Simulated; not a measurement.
Spin states of [Al(OSiH3)2]+ ([SiH3][O][Al+][O][SiH3]). Each multiplicity (1, 3) was relaxed separately from this start (or a copy with other small noise):

```xyz
11

Al     0.0053    -0.0552     0.0377
O     -1.3072     0.1249     0.9156
Si    -2.7745     0.3350     1.8033
H     -2.6584    -0.6458     2.8594
H     -3.8174     0.0762     0.7815
H     -2.7038     1.7337     2.2149
O      1.3267    -0.1779    -0.8967
Si     2.8263    -0.3851    -1.8006
H      2.3654    -1.2095    -2.8586
H      3.7178    -0.8685    -0.8331
H      3.0198     1.0722    -2.2234
```

Charge 1. Energies are electronic, without zero-point terms. Only these multiplicities were tried. The multiplicity alone is fixed; the spatial state is the one that the search reached.

Problem. What spin state does B3LYP (VWN5)/def2-TZVP (unrestricted) prefer here?

Solution. Singlet < triplet. The singlet lies lowest; the triplet follows 66.0 kcal/mol above it.

```csv
state,ΔE (kcal/mol),<S²>,point group,bonding,Hessian
singlet,0.0,0.00,D3,"same bonds, linear",very flat minimum (lowest mode 6 cm⁻¹; its symmetry is not resolved)
triplet,66.0,2.01,C2v,"same bonds, bent, 105°",minimum
```

- singlet: distances Al1–O2 1.611 Å, Al1–O7 1.611 Å; angles at Al1 180°.
- triplet: distances Al1–O2 1.720 Å, Al1–O7 1.720 Å; angles at Al1 105°.
